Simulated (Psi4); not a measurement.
Here is a job for Psi4.
```
memory 2 GB

molecule {
-1 2
O    -1.36177222    0.59824745    0.03514722
Se    0.01589860   -0.31251358   -0.02617635
O     1.29420317    0.72993529    0.07610225
}

set {
  basis sto-3g
  reference uks
}

energy('b97m-v')
print_variables()
```

Problem. Give the total energy at the level B97M-V/STO-3G in Psi4.

Solution. -2522.7706 Eh

Problem. Give the nuclear repulsion energy at the level B97M-V/STO-3G.

Solution. 186.9235 Eh

Problem. What <S^2> does B97M-V/STO-3G give?

Solution. 0.750

Problem. Give the number of basis functions at the level B97M-V/STO-3G.

Solution. 28

A gas-phase anion may not be bound at this level; its values then depend on the basis.

These values belong to the state on which the SCF converged, which isn't shown to be the lowest.
